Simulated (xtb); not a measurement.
xtb input (GFN1-xTB):

```bash
xtb mol.xyz --gfn 1 --opt tight --chrg 0 --uhf 0
```
mol.xyz:
```
3

Ge    -0.00794673     0.00413188     0.72662065
Cl     1.09912663     1.29182120    -0.67930737
Cl    -1.08416808    -1.29959887    -0.68844914
```

End of the output:

```
         :::::::::::::::::::::::::::::::::::::::::::::::::::::
         ::                     SUMMARY                     ::
         :::::::::::::::::::::::::::::::::::::::::::::::::::::
         :: total energy             -10.249394270727 Eh    ::
         :: gradient norm              0.000318038769 Eh/a0 ::
         :: HOMO-LUMO gap              2.694345013206 eV    ::
         ::.................................................::
         :: SCC energy               -10.257008734560 Eh    ::
         :: -> electrostatic           0.007045785231 Eh    ::
         :: repulsion energy           0.008742498363 Eh    ::
         :: dispersion energy         -0.001128034530 Eh    ::
         :: halogen bond corr.         0.000000000000 Eh    ::
         :: add. restraining           0.000000000000 Eh    ::
         :: total charge              -0.000000000000 e     ::
         :::::::::::::::::::::::::::::::::::::::::::::::::::::

           -------------------------------------------------
          |                Property Printout                |
           -------------------------------------------------

    * Orbital Energies and Occupations

         #    Occupation            Energy/Eh            Energy/eV
      -------------------------------------------------------------
         1        2.0000           -0.8821097             -24.0034
         2        2.0000           -0.8818270             -23.9957
         3        2.0000           -0.5461026             -14.8602
         4        2.0000           -0.4851840             -13.2025
         5        2.0000           -0.4752600             -12.9325
         6        2.0000           -0.4717893             -12.8380
         7        2.0000           -0.4603573             -12.5270
         8        2.0000           -0.4468339             -12.1590
         9        2.0000           -0.3934800             -10.7071 (HOMO)
        10                         -0.2944647              -8.0128 (LUMO)
        11                         -0.1596723              -4.3449
        12                         -0.1572103              -4.2779
        13                         -0.0746181              -2.0305
        14                         -0.0608593              -1.6561
        15                         -0.0573143              -1.5596
        16                         -0.0204617              -0.5568
        17                         -0.0189978              -0.5170
        18                         -0.0169533              -0.4613
        19                         -0.0147605              -0.4017
        20                         -0.0137888              -0.3752
       ...                                ...                  ...
        27                          0.1780580               4.8452
      -------------------------------------------------------------
                  HL-Gap            0.0990154 Eh            2.6943 eV
             Fermi-level           -0.3439724 Eh           -9.3600 eV

  Mulliken/CM5 charges         n(s)   n(p)   n(d)
     1Ge    0.43819  0.41358   1.743  1.423  0.396
     2Cl   -0.21909 -0.20679   1.946  5.274 -0.001
     3Cl   -0.21909 -0.20679   1.946  5.274 -0.001

Wiberg/Mayer (AO) data.
largest (>0.10) Wiberg bond orders for each atom

 ---------------------------------------------------------------------------
     #   Z sym  total        # sym  WBO       # sym  WBO       # sym  WBO
 ---------------------------------------------------------------------------
     1  32 Ge   2.550 --     2 Cl   1.275     3 Cl   1.275
     2  17 Cl   1.305 --     1 Ge   1.275
     3  17 Cl   1.305 --     1 Ge   1.275
 ---------------------------------------------------------------------------

Topologies differ in total number of bonds
Writing topology from bond orders to xtbtopo.mol

 dipole moment from electron density (au)
     X       Y       Z
  -0.0113   0.0059   1.0291  total (Debye):    2.616

           -------------------------------------------------
Note: The following floating-point exceptions are signalling: IEEE_DENORMAL
normal termination of xtb
          |                Geometry Summary                 |
           -------------------------------------------------

      molecular mass/u    :      143.5334253
   center of mass at/Å    :       -0.0003241       0.0001685       0.0296311
  moments of inertia/u·Å² :        0.7127386E+02   0.1916883E+03   0.2629622E+03
rotational constants/cm⁻¹ :        0.2365192E+00   0.8794294E-01   0.6410668E-01

 * 2 selected distances

     #   Z          #   Z                                           value/Å
     1  32 Ge       2  17 Cl                                      2.1656339 (min)
     1  32 Ge       3  17 Cl                                      2.1656339 (max)

 * 1 distinct bonds (by element types)

   Z      Z             #   av. dist./Å        max./Å        min./Å
  17 Cl  32 Ge          2     2.1656339     2.1656339     2.1656339

optimized geometry written to: xtbopt.xyz

           -------------------------------------------------
          | TOTAL ENERGY              -10.249394270727 Eh   |
          | GRADIENT NORM               0.000318038769 Eh/α |
          | HOMO-LUMO GAP               2.694345013206 eV   |
           -------------------------------------------------

------------------------------------------------------------------------
------------------------------------------------------------------------
 total:
 SCF:
 ANC optimizer:
```
